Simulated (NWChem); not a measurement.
|  | SMILES | formula | geometry optimised at |
|---|---|---|---|
| A | CO[Si]Cl | CH3ClOSi, singlet | PBE0/def2-SVP |
| B | FC(F)[SiH3] | CH4F2Si | PBE0/def2-SVP |
| C | C[Si]Cl | CH3ClSi, singlet | PBE0/def2-SVP |
| D | [PH2][Al]([PH2])[PH2] | AlP3H6 | B3LYP/6-31G* (spherical d) |

Problem. Rank by lowest singlet excitation energy, lowest first, as NWChem gives it at PBE/6-31+G*, full TDDFT. Flexible species stand in one conformer each, which need not be the lowest.

Solution. C (2.76 eV), D (4.03 eV), A (4.49 eV), B (6.64 eV)
